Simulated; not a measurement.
Program: an electronic-structure code.

The input (input.yaml):

```yaml
crystal:
  periodic: [false, false, false]
  atoms:
    - { symbol: Ti, position_ang: [-0.130438, -0.136553, -0.00879] }
    - { symbol: O, position_ang: [-0.13747, -0.323095, 1.78887] }
    - { symbol: H, position_ang: [-0.415426, 0.335282, 2.448473] }
    - { symbol: O, position_ang: [1.573087, -0.035489, -0.622137] }
    - { symbol: H, position_ang: [2.250129, -0.720777, -0.482385] }
    - { symbol: O, position_ang: [-0.978109, 1.379834, -0.491967] }
    - { symbol: H, position_ang: [-1.812829, 1.453637, -0.986493] }
    - { symbol: O, position_ang: [-0.956347, -1.591982, -0.69353] }
    - { symbol: H, position_ang: [-1.394298, -2.290757, -0.177842] }
basis:
  gaussian: { orbitals: def2-SVP }
hamiltonian:
  xc: pbe
  dispersion: d4
md:
  timestep: 0.5
  n_steps: 25
  ensemble: nvt_langevin
  temperature: 100000.0
  initial_velocities: maxwell_boltzmann
  seed: 334040
  friction: 0.05
```

Launched with:

```bash
$ dft run input.yaml --threads 4 --pin off --max-ram 5120MiB --backend cpu --events-out ev --progress --plain --runs-dir out
```

Question: What happens when this is run, and what is wrong with the input?

Answer: The starting temperature is far beyond what bonds survive. The program accepted the input, but its numbers aren't properties of this system. All steps were run.

```
md step     0: t =     0.00 fs  T = 88888.9 K  F+E_penalty+E_count = -31351.03908307 eV  E_kin = 103.407999 eV  (30 SCF iters)
[... lines left out ...]
Total energy: -31322.33374656 eV, -1151.0745341457 hartree
Atom 0 at    -0.005805     0.294733    -0.586498 Å, force   -45.216503    -6.302887    12.838642 eV/Å
Atom 1 at     0.049488    -1.747924     1.399691 Å, force     9.594394    -5.348729    22.428577 eV/Å
Atom 2 at     2.764484    -1.875123     2.850782 Å, force    -2.483731    -1.296170     2.391540 eV/Å
Atom 3 at     1.180371     0.288871    -0.967851 Å, force    45.749457     0.665624   -16.305367 eV/Å
Atom 4 at     1.379212     0.452601     0.478430 Å, force     0.608959     0.241530     1.780638 eV/Å
Atom 5 at    -0.473527     1.796989    -0.385164 Å, force    -1.199246     6.026766     0.644162 eV/Å
Atom 6 at    -4.537580     0.826379    -4.168667 Å, force     0.016503    -0.009324     0.010857 eV/Å
Atom 7 at    -0.380069    -1.576815     0.454488 Å, force    -9.554879     4.719197   -21.408659 eV/Å
Atom 8 at     1.674041    -2.451126     3.912479 Å, force     2.485046     1.303993    -2.380392 eV/Å
Dipole moment:     0.372175    -0.922955     0.112860 e Å
```

Cost: the PBE-D4/def2-SVP dynamics run behind this (9 atoms in its input) needed 72 s of wall time on 4 threads of Arm Neoverse V1, with a peak memory of 0.22 GiB. The host was shared, and the program was a development build.
